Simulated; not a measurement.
Db+, 104 electrons, occupied as [Rn] 5f14 6d3 7s1 (not the ground configuration). All-electron calculation, scalar-relativistic Kohn-Sham, PBE, spin-unpolarised, spherical densities, point nucleus. Program: a radial shooting solver on a logarithmic mesh with Libxc functionals.

Radial electron density D(r) = 4 pi r^2 rho(r):

| r (bohr) | D(r) (e/bohr) |
|---|---|
| 0.001965 | 91.14 |
| 0.002684 | 116.1 |
| 0.003667 | 139.8 |
| 0.00501 | 156.3 |
| 0.0069 | 159.5 |
| 0.009426 | 148.9 |
| 0.01288 | 136.9 |
| 0.01759 | 145.8 |
| 0.02403 | 183.3 |
| 0.0331 | 214.9 |
| 0.04522 | 196.0 |
| 0.06177 | 170.2 |
| 0.08439 | 200.8 |
| 0.1162 | 198.9 |
| 0.1588 | 143.0 |
| 0.2169 | 158.2 |
| 0.2963 | 131.1 |
| 0.4081 | 65.39 |
| 0.5575 | 61.69 |
| 0.7616 | 45.10 |
| 1.041 | 24.64 |
| 1.433 | 12.13 |
| 1.958 | 4.749 |
| 2.674 | 1.806 |
| 3.654 | 0.6328 |
| 5.032 | 0.1193 |
| 6.874 | 0.009176 |
| 9.391 | 0.0001997 |

D(r) has 5 maxima, at r = 0.00627, 0.0344, 0.0990, 0.237, 0.544 bohr, and minima at 0.0137, 0.0613, 0.171, 0.468 bohr, inside which lie 1.79, 10.64, 30.27, 63.19 electrons.

Time and hardware: the run behind this took 0.29 s of wall time on one thread (processor not recorded).
